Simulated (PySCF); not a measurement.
C3H5O (SMILES [CH2]C(C)=O), doublet, at a GFN2-xTB geometry.

Input for PySCF:
```python
from pyscf import gto, scf, dft

mol = gto.M(
    atom='''
O     0.253309    0.185265    1.342228
C     0.029683    0.074760    0.137911
C    -0.050627    1.204155   -0.721500
C    -0.176417   -1.273658   -0.516814
H    -0.094675   -2.061920    0.225998
H    -0.246583    1.097264   -1.773129
H     0.086963    2.191279   -0.316161
H     0.572085   -1.426964   -1.291670
H    -1.160096   -1.313318   -0.980454
''',
    basis='sto-3g',
    charge=0,
    spin=1,
    verbose=4,
)

mf = dft.UKS(mol)
mf.xc = 'revpbe'
mf.grids.atom_grid = (99, 590)
mf.grids.prune = None
mf.kernel()
```

### Question
What does this run give for the Mulliken (on the basis functions themselves) charges in atom order, number of basis functions, nuclear repulsion energy, HOMO energy, <S^2>, dipole moment?

### Answer

The Mulliken (on the basis functions themselves) charges in atom order is O1 -0.17, C2 0.12, C3 -0.13, C4 -0.26, H5 0.09, H6 0.09, H7 0.09, H8 0.09, H9 0.09 and the number of basis functions is 25. The nuclear repulsion energy is 112.5984 Eh. The HOMO energy comes out as -2.02 eV and the <S^2> comes out as 0.764. The dipole moment comes out as 1.68 D.

These values belong to the state on which the SCF converged, which isn't shown to be the lowest.

### Question
Roughly what does it cost on one core?

### Answer
very roughly 15 core-seconds.
